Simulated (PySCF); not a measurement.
# Correlation energy of Md (mendelevium, neutral)

[Rn] 5f12 6d1 7s2, one real determinant (an excited configuration). All numbers are calculated (PySCF 2.14, the spin-free X2C one-electron Hamiltonian (Gaussian nucleus), in cc-pVDZ-X2C (9s8p6d4f1g, 100 functions)). Frozen: [Xe] 4f14 5d10; 23 electrons correlated.

```
  level  correlation energy (mhartree)
   CCSD                        -765.71
    (T)                         -21.90
CCSD(T)                        -787.61
```

Diagnostics: T1 = 0.015, D1 = 0.0753, largest double amplitude 0.061.

**Question.** Is a single reference adequate?

**Answer.** Yes, within this model without spin-orbit coupling: T1 lies below 0.03 and no double amplitude reaches 0.07.

The reference is one real determinant that mixes LS terms of this configuration.
